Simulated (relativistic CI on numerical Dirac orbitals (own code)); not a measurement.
**Radial parameters of Cn LXXXVIII**

Calculated at this level of theory: Dirac-Coulomb-Breit CI, orbitals from a KLI potential per configuration, model QED, unscaled Slater integrals (own radial code, finite nucleus).

Slater integrals F^k, G^k are unscaled and averaged over j, outside the closed core [Ne]; ζ comes from projecting the Hamiltonian with its Breit term on Σ l·s of the shell.

- 3s²3p⁶3d⁷: F^2(3d,3d) = 988370, F^4(3d,3d) = 637730, ζ(3d) = 1.5716e+06 cm⁻¹; <r>(3d) = 0.1029, <r^2>(3d) = 0.01229 (bohr units).
- 3s²3p⁵3d⁸: ζ(3p) = 1.499e+07, F^2(3d,3d) = 987800, F^4(3d,3d) = 637330, F^2(3p,3d) = 871750, G^1(3p,3d) = 937700, G^3(3p,3d) = 618680, ζ(3d) = 1.5654e+06 cm⁻¹; <r>(3p) = 0.1101, <r^2>(3p) = 0.0143, <r>(3d) = 0.103, <r^2>(3d) = 0.0123 (bohr units).
- 3s²3p⁴3d⁹: F^2(3p,3p) = 847990, ζ(3p) = 1.4993e+07, F^2(3p,3d) = 871510, G^1(3p,3d) = 937780, G^3(3p,3d) = 618630, ζ(3d) = 1.5592e+06 cm⁻¹; <r>(3p) = 0.1101, <r^2>(3p) = 0.0143, <r>(3d) = 0.103, <r^2>(3d) = 0.01231 (bohr units).

Q: Give the Racah parameters of the d shell in 3s²3p⁶3d⁷.

A: B = F²/49 − 5F⁴/441 = 12940 cm⁻¹ and C = 35F⁴/441 = 50614 cm⁻¹.

Averages of the first 10 configurations, taken without configuration mixing, which lowers the lowest level and can move excited configurations by several eV; other configurations of the list can lie among them:

| Configuration | Parity | States | Average energy above the lowest level (eV) |
| --- | --- | --- | --- |
| 3s²3p⁶3d⁷ | even | 120 | 605.9 |
| 3s²3p⁵3d⁸ | odd | 270 | 2455.5 |
| 3s²3p⁴3d⁹ | even | 150 | 4319.2 |
| 3s3p⁶3d⁸ | even | 90 | 4773.8 |
| 3p⁶3d⁹ | even | 10 | 8961.7 |
| 3s²3p⁶3d⁶4s | even | 420 | 4987.5 |
| 3s3p⁵3d⁹ | odd | 120 | 6620.4 |
| 3s²3p⁶3d⁶4p | odd | 1260 | 5872.6 |
| 3s²3p⁶3d⁶4d | even | 2100 | 6589.2 |
| 3s²3p⁴3d⁸4s | even | 1350 | 8673.7 |

Cost: the run behind this took 2.3 s of wall time on one thread (processor not recorded).
